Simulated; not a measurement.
Initial-state core-level shifts of neutral neptunium when its valence configuration changes from [Rn] 5f4 6d1 7s2. Calculated with a radial shooting solver on a logarithmic mesh with Libxc functionals: scalar-relativistic Kohn-Sham, r2SCAN, spin-polarised, spherical densities, finite nucleus; open shells are filled with parallel spins first (spin-orbit coupling, left out, can overturn this in heavy ions); meta-GGA in the generalised Kohn-Sham scheme; Fermi nuclear charge, rms radius 5.7436 fm. Shifts are changes of the shell-averaged eigenvalues in eV (positive: less bound); the change of the density at the nucleus, which sets a Mossbauer isomer shift, is in e/bohr^3, on a base of 7.464e+06.

| valence | 3s | 4s | 4p | 5d | density at nucleus |
|---|---|---|---|---|---|
| 5f4 6d2 7s1 | +1.220 | +1.221 | +1.222 | +1.275 | -147.3 |
| 5f4 6d1.5 7s1.5 | +0.575 | +0.575 | +0.576 | +0.602 | -82.7 |
| 5f5 7s2 | +4.719 | +4.694 | +4.685 | +4.283 | -127.9 |
| 5f6 7p1 | +7.532 | +7.503 | +7.492 | +6.918 | -458.5 |
| 5f3 6d2 7s2 | -5.177 | -5.128 | -5.114 | -4.542 | +138.8 |
| 5f5 6d2 | +5.814 | +5.795 | +5.789 | +5.510 | -393.8 |
| 5f4.5 6d1 7s1.5 | +2.901 | +2.886 | +2.882 | +2.691 | -143.1 |
| 5f5 6d1 7s1 | +5.469 | +5.448 | +5.441 | +5.116 | -251.2 |

Time and hardware: 9 timed runs behind this took 0.39 to 0.65 s of wall time each (median 0.43 s), on one thread (processor not recorded).
